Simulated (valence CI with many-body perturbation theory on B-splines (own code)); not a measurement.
**Cf LXVIII: calculated level list**

Calculated by valence CI with perturbative core correlation (CI+MBPT): three valence electrons over a frozen Dirac-Fock core [Ar] 3d10, radial functions for each j: 11 s, 11 p, 10 d, 8 f, 5 g, 2 h, with the one-electron correlation potential Σ1, the two-electron term Σ2, the three-electron term Σ3, Breit, model QED; selected CI, second order for the rest, scaled by the run's own slope (own B-spline code, finite nucleus).

No measured spectrum was set against this ion. As an estimate, large intervals hold to a few tenths of a per cent, small ones and those within an open d or f shell to about a per cent.

Levels 1 to 45 of 171, with energies above the lowest level, (4s^2 4p1/2) J=1/2. "Leading %" is the weight of the configuration and term that name the level; weights of strongly mixed levels are sums over their largest components and can fall short. In the jj column 3d3/2^4 stands for four electrons in 3d with j = 3/2.

```
No.  Configuration  Term    J  E (eV)  Leading %      g   Second component              Leading jj
  1         4s2.4p   2P°  1/2     0.0        100  0.651                         4s^2 4p1/2 (100 %)
  2         4s.4p2    4P  1/2   166.5         49  2.056     32 % 4s.4p2 2S      4s 4p1/2^2 (100 %)
  3         4s2.4p   2P°  3/2   447.4         99  1.323                          4s^2 4p3/2 (99 %)
  4         4s.4p2    4P  3/2   592.3         88  1.624      9 % 4s.4p2 2D  4s 4p1/2 4p3/2 (100 %)
  5         4s.4p2    2D  5/2   605.6         64  1.331     36 % 4s.4p2 4P   4s 4p1/2 4p3/2 (99 %)
  6         4s.4p2    2D  3/2   622.7         56  1.008     36 % 4s.4p2 2P   4s 4p1/2 4p3/2 (95 %)
  7         4s.4p2    2P  1/2   625.3         68  1.292     31 % 4s.4p2 4P  4s 4p1/2 4p3/2 (100 %)
  8         4s2.4d    2D  3/2   699.2         95  0.800                          4s^2 4d3/2 (95 %)
  9         4s2.4d    2D  5/2   785.7         99  1.193                          4s^2 4d5/2 (99 %)
 10            4p3   2P°  3/2   788.1         46  1.311       26 % 4p3 2D°    4p1/2^2 4p3/2 (94 %)
 11       4s.4p.4d   4F°  3/2   831.4         76  0.511  18 % 4s.4p.4d 2D°   4s 4p1/2 4d3/2 (98 %)
 12       4s.4p.4d   4F°  5/2   844.1         40  1.015  34 % 4s.4p.4d 2F°   4s 4p1/2 4d3/2 (99 %)
 13       4s.4p.4d   4D°  1/2   863.5         54  0.419  40 % 4s.4p.4d 2P°  4s 4p1/2 4d3/2 (100 %)
 14       4s.4p.4d   2P°  3/2   867.3         31  1.247  29 % 4s.4p.4d 4D°   4s 4p1/2 4d3/2 (95 %)
 15       4s.4p.4d   4P°  5/2   932.4         39  1.357  31 % 4s.4p.4d 4D°  4s 4p1/2 4d5/2 (100 %)
 16       4s.4p.4d   2F°  7/2   942.7         39  1.233  38 % 4s.4p.4d 4F°   4s 4p1/2 4d5/2 (98 %)
 17       4s.4p.4d   2F°  5/2   951.4         51  1.032  22 % 4s.4p.4d 2D°   4s 4p1/2 4d5/2 (99 %)
 18       4s.4p.4d   2P°  3/2   953.8         39  1.115  33 % 4s.4p.4d 2D°   4s 4p1/2 4d5/2 (96 %)
 19         4p2.4d    2D  3/2  1022.3         42  0.782     33 % 4p2.4d 4F    4p1/2^2 4d3/2 (99 %)
 20         4s2.4f   2F°  5/2  1041.0         99  0.849                          4s^2 4f5/2 (99 %)
 21         4s.4p2    4P  5/2  1046.9         63  1.444     36 % 4s.4p2 2D       4s 4p3/2^2 (99 %)
 22         4s2.4f   2F°  7/2  1069.5         98  1.136                          4s^2 4f7/2 (98 %)
 23         4s.4p2    2S  1/2  1072.0         67  1.953     20 % 4s.4p2 4P       4s 4p3/2^2 (99 %)
 24         4s.4p2    2P  3/2  1076.6         59  1.192     31 % 4s.4p2 2D       4s 4p3/2^2 (99 %)
 25         4p2.4d    2D  5/2  1121.2         35  1.188     18 % 4p2.4d 4D    4p1/2^2 4d5/2 (97 %)
 26       4s.4p.4f    4G  5/2  1186.5         66  0.702   12 % 4s.4p.4f 4F   4s 4p1/2 4f5/2 (99 %)
 27       4s.4p.4f    4G  7/2  1197.1         39  0.994   27 % 4s.4p.4f 2G   4s 4p1/2 4f5/2 (98 %)
 28       4s.4p.4f    2D  5/2  1203.9         29  1.060   24 % 4s.4p.4f 2F   4s 4p1/2 4f5/2 (98 %)
 29       4s.4p.4f    4F  3/2  1204.6         48  0.646   39 % 4s.4p.4f 2D   4s 4p1/2 4f5/2 (99 %)
 30       4s.4p.4f    4D  7/2  1217.2         38  1.220   27 % 4s.4p.4f 4F   4s 4p1/2 4f7/2 (99 %)
 31       4s.4p.4f    2G  9/2  1228.1         40  1.181   33 % 4s.4p.4f 4G  4s 4p1/2 4f7/2 (100 %)
 32            4p3   4S°  3/2  1229.1         54  1.446       44 % 4p3 2D°    4p1/2 4p3/2^2 (98 %)
 33            4p3   2D°  5/2  1230.9         92  1.181                       4p1/2 4p3/2^2 (92 %)
 34       4s.4p.4f    2G  7/2  1231.8         44  1.054   26 % 4s.4p.4f 2F   4s 4p1/2 4f7/2 (99 %)
 35       4s.4p.4f    2D  5/2  1234.0         42  1.063   31 % 4s.4p.4f 2F   4s 4p1/2 4f7/2 (96 %)
 36            4p3   2P°  1/2  1243.0         94  0.656   5 % 4s.4p.4d 2P°    4p1/2 4p3/2^2 (94 %)
 37       4s.4p.4d   4D°  3/2  1291.5         44  1.278  35 % 4s.4p.4d 4P°   4s 4p3/2 4d3/2 (99 %)
 38       4s.4p.4d   4P°  1/2  1291.8         83  2.222  15 % 4s.4p.4d 4D°   4s 4p3/2 4d3/2 (99 %)
 39       4s.4p.4d   4D°  5/2  1292.3         44  1.227  24 % 4s.4p.4d 4F°   4s 4p3/2 4d3/2 (95 %)
 40       4s.4p.4d   4F°  7/2  1298.2         43  1.217  42 % 4s.4p.4d 2F°   4s 4p3/2 4d3/2 (97 %)
 41       4s.4p.4d   2D°  3/2  1316.2         60  0.980  18 % 4s.4p.4d 4P°   4s 4p3/2 4d3/2 (96 %)
 42       4s.4p.4d   2F°  5/2  1323.4         65  0.953  16 % 4s.4p.4d 2D°   4s 4p3/2 4d3/2 (96 %)
 43       4s.4p.4d   2P°  1/2  1325.0         70  0.582  23 % 4s.4p.4d 4D°   4s 4p3/2 4d3/2 (95 %)
 44       4s.4p.4d   4F°  9/2  1364.4        100  1.323                     4s 4p3/2 4d5/2 (100 %)
 45         4p2.4f   2F°  5/2  1375.0         41  0.847    30 % 4p2.4f 4G°    4p1/2^2 4f5/2 (99 %)
```

The ionisation energy to 4s2 1S_0 of the next ion comes out as 5194.2 eV (NIST: 5190 ± 40 eV (theoretical)). All 171 levels together are meant to be complete up to 2004.5 eV.

Cost: the calculation behind this took 88 s of wall time on one thread of Arm Neoverse V2. The host was shared with other jobs, which can slow a run.
